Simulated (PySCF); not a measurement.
AlFBr₂, SMILES [Al]([Br])([F])[Br]. Heavy atoms are numbered as in [Al:1]([F:2])([Br:3])[Br:4].

Geometry optimised at B3LYP-D3(BJ)/def2-SVP. The structure was generated by enumeration; whether it is a known compound was not checked.

These are PBE/def2-TZVPD run with PySCF values and carry that method's errors.

Atomic charges (e), one atom of each kind:

```csv
atom,meta-Löwdin,IAO
Al1,1.01,(withheld)
F2,-0.51,(withheld)
Br3,-0.25,(withheld)
```

Problem. Fill in the missing entries. (Estimate from the structure and the level; the computed values follow.)

Solution. 
- Al1, IAO: 1.03
- F2, IAO: -0.54
- Br3, IAO: -0.25
